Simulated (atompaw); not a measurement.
Building the PAW (atompaw) potential for Gd (PBE, scalar-relativistic).

Gd (Z = 64), PAW, made with atompaw 4.2.0.5 (PBE, scalar-relativistic). Core [Kr] 4d10 5s2, reference 4f7 5p6 5d1 6s1 6p0 (charge +1). Waves: 6s (bound): rc 3.00 bohr; 6s channel at 2.25 Ry: rc 3.00 bohr; 5p (bound): rc 2.65 bohr; 6p (bound, empty): rc 3.00 bohr; 5d (bound): rc 3.00 bohr; 5d channel at 0.3 Ry: rc 3.00 bohr; 4f (bound): rc 0.75 bohr; 4f channel at -0.75 Ry: rc 0.75 bohr. Local part: troulliermartins scheme with l = 4 at 0 Ry, radius 2.00 bohr. Core correction: smooth core density matched at 2.80 bohr. Augmentation charge: besselshape compensation charge, radius 2.65 bohr; PAW radius 3.00 bohr; waves and projectors: custom polynom2 7 10 vanderbiltortho.

All-electron outer shells of the reference configuration (PBE, scalar-relativistic, ld1.x):

```json
{"shell": "4d", "level (eV)": "-154.06", "outermost node (bohr)": "0.27", "outermost maximum (bohr)": "0.56"}
{"shell": "5s", "level (eV)": "-56.08", "outermost node (bohr)": "0.65", "outermost maximum (bohr)": "1.20"}
{"shell": "5p", "level (eV)": "-33.60", "outermost node (bohr)": "0.70", "outermost maximum (bohr)": "1.35"}
{"shell": "4f", "level (eV)": "-15.03", "outermost node (bohr)": "–", "outermost maximum (bohr)": "0.56"}
{"shell": "6s", "level (eV)": "-9.28", "outermost node (bohr)": "1.60", "outermost maximum (bohr)": "3.21"}
{"shell": "5d", "level (eV)": "-8.40", "outermost node (bohr)": "0.79", "outermost maximum (bohr)": "1.92"}
{"shell": "6p", "level (eV)": "-5.73", "outermost node (bohr)": "1.90", "outermost maximum (bohr)": "4.07"}
```

**Question.** Does this generation succeed?

**Answer.** No. atompaw 4.2.0.5 stopped with "atompaw: The overlap operator has at least one negative eigenvalue!": the overlap operator built from these waves and projectors is not positive definite.

Run time: the atompaw run behind this lasted 10 s of wall time on one thread (processor not recorded).
